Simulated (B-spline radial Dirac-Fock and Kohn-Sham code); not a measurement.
How the binding energies of Ds⁸⁵⁺ add up

System: Ds⁸⁵⁺, configuration [Ar] 3d7 (predicted ground configuration); nuclear rms radius 6.0522 fm (A = 282).

The run's input, task.json:

```json
{"items": [{
  "Z": 110,
  "q": 85,
  "cfg": [[1, 0, 2], [2, 0, 2], [2, 1, 6], [3, 0, 2], [3, 1, 6], [3, 2, 7]],
  "A": 282,
  "rrms": 6.0522,
  "do": ["binding"]
}]}
```

Command: `python xray_run.py task.json out`

Level of theory: relaxed Dirac-Fock hole states (ΔSCF) with Breit and QED corrections and a finite nucleus; a radial finite-basis atomic code. Correlation and solid-state effects are left out. Energies are counted from the vacuum level.

All terms are in eV, carry their sign (relaxation lowers the binding energy) and add up to the binding energy; ⟨r⟩ is the mean radius of the orbital in the initial state.

```tsv
subshell	−ε (Koopmans)	relaxation	Breit	QED	binding energy	⟨r⟩ (bohr)
K	190449.9	-64.68	-913.26	-495.61	188976.4	0.010
L1	44130.9	-19.90	-127.48	-94.50	43889.0	0.042
L2	43127.9	-26.04	-211.76	-18.92	42871.2	0.032
L3	33250.3	-17.31	-91.74	-14.72	33126.5	0.045
M1	16447.5	-3.07	-31.11	-22.89	16390.4	0.107
M2	16003.9	-4.03	-50.26	-5.50	15944.2	0.099
M3	13448.9	-2.41	-21.31	-5.04	13420.1	0.120
M4,5	12577.0	-3.27	-16.14	0.11	12557.7	0.108
```

For the deepest level, K (1s), the Breit terms make up -0.483 % of the binding energy, QED -0.262 % and orbital relaxation -0.034 %.

Spin-orbit splittings: 2p 9744.6 eV, 3p 2524.0 eV.

Going to the tabulated ground configuration of the next ion removes an electron from M4,5 (3d), computed at 12557.7 eV. NIST lists 12380 ± 220 eV as the ionisation energy of this species (theoretical), -177.71 eV from the computed value, within the stated uncertainty.
